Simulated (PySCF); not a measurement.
Identify the unknown among the candidates.

All candidates are C7H16O.

| technique | computed result |
| --- | --- |
| 1H NMR | chemical shifts (computed TMS as zero) by class: 3.97 (1 H), 1.49 (1 H), 1.13 (3 H), 1.10 (1 H), 1.09 (3 H), 1.03 (3 H), 0.95 (3 H), 0.09 (1 H) ppm [GIAO PBE0/pcSseg-1] |
| Rotational structure | rotational constants A, B, C: 2.545, 1.408, 1.341 GHz [GFN2-xTB] |
| Dipole | 1.59 D [PBE0/pcSseg-1] |
| NMR, other nuclei | isotropic shieldings of nuclei other than C and H, by class: 276 (1 O) ppm [GIAO PBE0/pcSseg-1] |
| 13C NMR | chemical shifts (computed TMS as zero) by class: 67.4 (1 C), 47.1 (1 C), 37.2 (1 C), 26.2 (1 C), 24.4 (1 C), 18.2 (1 C), 12.0 (1 C) ppm [GIAO PBE0/pcSseg-1] |

Electronic properties: PySCF, gas phase, density fitting. Levels stand in brackets. One conformer (not necessarily the lowest) at the GFN2-xTB geometry, without solvent, vibrations or thermal averaging. Each NMR value is the plain mean over a class of atoms that symmetry, rotation or inversion makes alike.

Problem. Which candidate is it?
A. `CCOC(C)(C)CC`
B. `CC(C)[C@@H](C)[C@@H](C)O`
C. `CC(C)OC(C)(C)C`
D. `CCOCC(C)(C)C`
E. `CCC(C)(C)CCO`

Solution. B. It is `CC(C)[C@@H](C)[C@@H](C)O`. Numbering: `[CH3:1][CH:2]([CH3:3])[C@@H:4]([CH3:5])[C@@H:6]([CH3:7])[OH:8]`. Its formula, C7H16O, gives 0 degrees of unsaturation, so no ring and no π bond. 7 carbons fall into 7 classes; from least to most shielded: carbinol carbon (C–OH) [C6] (67.4 ppm), sp3 CH carbon [C4] (47.1 ppm), sp3 CH carbon [C2] (37.2 ppm), methyl carbon [C7] (26.2 ppm), methyl carbon [C1] (24.4 ppm), methyl carbon [C3] (18.2 ppm), methyl carbon [C5] (12.0 ppm). Hydrogen classes from least to most shielded: 1 H on a carbinol carbon (C–OH), C6 (3.97 ppm), 1 H on an sp3 CH carbon, C2 (1.49 ppm), 3 H on a methyl carbon, C7 (1.13 ppm, a mean of values up to 0.6 ppm apart in this geometry), 1 H on an sp3 CH carbon, C4 (1.10 ppm), 3 H on a methyl carbon, C3 (1.09 ppm, a mean of values up to 0.7 ppm apart in this geometry), 3 H on a methyl carbon, C1 (1.03 ppm), 3 H on a methyl carbon, C5 (0.95 ppm), 1 H on an alcohol oxygen, O8 (0.09 ppm). The other shieldings belong to: 276 ppm, alcohol oxygen [O8]. The optimised geometry has point group C1 and is an asymmetric top.

The others, at the same levels:
- `CCOCC(C)(C)C` fails: it has 5 carbon classes against 7; its computed 13C shifts are 82.5 (1 C), 70.2 (1 C), 34.8 (1 C), 28.3 (3 C), 15.9 (1 C) ppm, 1H shifts are 3.88 (2 H), 3.13 (2 H), 1.21 (3 H), 0.97 (9 H) ppm and rotational constant A is 3.624 GHz (against 2.545 GHz).
- `CC(C)OC(C)(C)C` fails: it has 4 carbon classes against 7; its computed 13C shifts are 74.8 (1 C), 67.3 (1 C), 29.8 (3 C), 27.2 (2 C) ppm, 1H shifts are 3.67 (1 H), 1.18 (9 H), 1.13 (6 H) ppm and rotational constant A is 2.955 GHz (against 2.545 GHz).
- `CCOC(C)(C)CC` fails: it has 6 carbon classes against 7; its computed 13C shifts are 75.9 (1 C), 59.7 (1 C), 32.5 (1 C), 29.4 (2 C), 18.5 (1 C), 9.1 (1 C) ppm, 1H shifts are 3.44 (2 H), 1.49 (2 H), 1.26 (3 H), 1.18 (6 H), 0.98 (3 H) ppm and rotational constant A is 2.433 GHz (against 2.545 GHz).
- `CCC(C)(C)CCO` fails: it has 6 carbon classes against 7; its computed 13C shifts are 63.8 (1 C), 47.5 (1 C), 35.9 (1 C), 33.6 (1 C), 31.6 (2 C), 10.2 (1 C) ppm, 1H shifts are 3.88 (2 H), 1.38 (2 H), 1.18 (2 H), 1.00 (3 H), 0.91 (6 H), -0.33 (1 H) ppm and rotational constant A is 2.432 GHz (against 2.545 GHz).

Each candidate is one conformer, not necessarily the lowest. The conformers computed, where there is a choice (atom-mapped SMILES and torsion angles):
- `[CH3:1][CH:2]([CH3:3])[C@@H:4]([CH3:5])[C@@H:6]([CH3:7])[OH:8]`: C1–C2–C4–C5 165°, C2–C4–C6–C7 155°, H–O8–C6–C4 -65°
- `[CH3:1][CH2:2][O:3][CH2:4][C:5]([CH3:6])([CH3:7])[CH3:8]`: C1–C2–O3–C4 72°, C2–O3–C4–C5 172°, O3–C4–C5–C6 180°
- `[CH3:1][CH:2]([CH3:3])[O:4][C:5]([CH3:6])([CH3:7])[CH3:8]`: C1–C2–O4–C5 120°, C2–O4–C5–C6 -62°
- `[CH3:1][CH2:2][O:3][C:4]([CH3:5])([CH3:6])[CH2:7][CH3:8]`: C1–C2–O3–C4 -175°, C2–O3–C4–C5 -174°, O3–C4–C7–C8 52°
- `[CH3:1][CH2:2][C:3]([CH3:4])([CH3:5])[CH2:6][CH2:7][OH:8]`: C1–C2–C3–C4 -178°, C2–C3–C6–C7 -56°, C3–C6–C7–O8 178°, H–O8–C7–C6 57°

Cost: 5 timed runs behind this (PBE0/pcSseg-1 NMR shielding; inputs of 24 atoms) took 34 to 71 s of wall time each (median 45 s), on one thread of Intel Xeon Platinum 8488C (where recorded). Some hosts were shared with other jobs, which can slow a run.
